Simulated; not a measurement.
Consider the cleavage of the Si–B bond: `B[Si@@H]1C[C@H]1F` + HCl → `F[C@H]1C[Si@@H]1Cl` + BH₃.

Program: an electronic-structure code. Geometries: PBE0-D4/def2-TZVP. ΔE: electronic, gas phase. CCSD(T)/CBS is the MP2 limit (def2-TZVPP, def2-QZVPP) plus CCSD(T) − MP2 in def2-TZVPP, frozen cores. This one scheme is used for every species. Functionals use def2-TZVPP.

| level | ΔE (kJ/mol) |
| --- | --- |
| ωB97X-V | -89.5 |
| CCSD/def2-TZVPP | -85.3 |

Q: What does CCSD(T)/CBS give? (An estimate is asked.)

A: Computed: -83.4 kJ/mol. The listed levels differ from it by -6.1, -1.9 kJ/mol.

Largest T1 diagnostic among the species: 0.017.

From PBE to PBE0 (25 % exact exchange), in def2-TZVPP and without D4, ΔE moves by −15.1 kJ/mol. In def2-TZVPP, CCSD(T) changes the Hartree–Fock value by +37.3 kJ/mol (the triples alone add +6.2 kJ/mol) and MP2 changes it by +26.3 kJ/mol.

CCSD(T)/CBS has its own doubt, a few kJ/mol and more with outer-core shells, so smaller differences from it don't rank the levels.

Wall times of runs on species here: CCSD(T)/def2-TZVPP single point (4 runs), 0.25 s to 2.3 min each. They ran on 2 to 4 threads of Arm Neoverse V1 or Arm Neoverse V2 (where recorded). Some shared hosts; development build.
